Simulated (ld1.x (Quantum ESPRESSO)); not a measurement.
**Pseudopotential generation for uranium (U): ultrasoft, PBE, non-relativistic.**

ld1.x (Quantum ESPRESSO) 7.5 was run on this input:

```
&input
   title='U', zed=92., rel=0, dft='PBE', iswitch=3,
   config='[Rn] 5f3 6d1 7s2 7p0',
   nld=4, rlderiv=5.05, eminld=-3.0, emaxld=5.0, deld=0.02
 /
 &inputp
   pseudotype=3, tm=.true., lloc=-1, rcloc=2.90,
   nlcc=.false.,
   which_augfun='PSQ', rmatch_augfun_nc=.true.,
   file_pseudopw='U.UPF', file_wfcaegen='ae.wfc', file_wfcncgen='nc.wfc', file_beta='beta', file_chi='chi', file_wfcusgen='us.wfc'
 /
8
7S  1  0   2.00   0.00  4.20  4.65  0.0
7S  1  0   0.00   0.10  4.20  4.65  0.0
7P  2  1   0.00   0.00  3.05  3.60  0.0
7P  2  1   0.00   0.40  3.05  3.60  0.0
6D  3  2   1.00   0.00  1.85  2.50  0.0
6D  3  2   0.00   3.00  1.85  2.50  0.0
5F  4  3   3.00   0.00  1.35  1.80  0.0
5F  4  3   0.00   0.50  1.35  1.80  0.0
 &test
   configts(1)='5f3 6d1 7s2 7p0'
 /
```

Command:

```bash
ld1.x < U.in > U.out
```

Output (shortened: banner, matrices, multipoles, cross overlaps and the repeated all-electron block are left out):

```
[... start of the log left out ...]
     s(6D/6D) =  1.000000  <r> =   2.9685  <r2> =   10.4420  r(max) =   2.2608
     s(7S/7S) =  1.000000  <r> =   4.6921  <r2> =   24.8034  r(max) =   4.0682
     s(7P/7P) =  1.000000  <r> =   6.0810  <r2> =   42.1169  r(max) =   5.0948

     ------------------------ End of All-electron run ------------------------

     --------------------- Generating US pseudopotential ---------------------

      Generating local potential from pseudized AE potential:
      Matching radius rcloc =   2.9000

      Local pseudo, rcloc= 2.867 Estimated cut-off energy=     3.06 Ry
      Wfc-us  7S rcutus= 4.610  Estimated cut-off energy=     5.92 Ry
      Wfc-us  7S rcutus= 4.610  Estimated cut-off energy=     2.96 Ry
      Wfc-us  7P rcutus= 3.590  Estimated cut-off energy=    12.89 Ry
      Wfc-us  7P rcutus= 3.590  Estimated cut-off energy=     5.72 Ry
      Wfc-us  6D rcutus= 2.530  Estimated cut-off energy=    17.57 Ry
      Wfc-us  6D rcutus= 2.530  Estimated cut-off energy=    30.99 Ry
      Wfc-us  5F rcutus= 1.783  Estimated cut-off energy=    50.17 Ry
      Wfc-us  5F rcutus= 1.783  Estimated cut-off energy=    69.01 Ry

     Q pseudized with Bessel functions
     Expected ecutrho=     313.9471 due to l1=  3   l2=  3

       Warning: n=1, l=0 expected 0 nodes, found 1
       Setting wfc to zero for this iteration
       (This warning will only be printed once per wavefunction)

       Zero norm: self consistency problem; state:  3 (l=  0, j=0.0)

 %%%%%%%%%%%%%%%%%%%%%%%%%%%%%%%%%%%%%%%%%%%%%%%%%%%%%%%%%%%%%%%%%%%%%%%%%%%%%%
     Error in routine chargeps (1):
     negative rho
 %%%%%%%%%%%%%%%%%%%%%%%%%%%%%%%%%%%%%%%%%%%%%%%%%%%%%%%%%%%%%%%%%%%%%%%%%%%%%%

     stopping ...
```

The run stopped because the pseudo-density turned negative during the self-consistent test, most likely because a state had been found with a wrong node count and its wave set to zero before.

The run took about 0.8 s on one core of a shared server CPU.
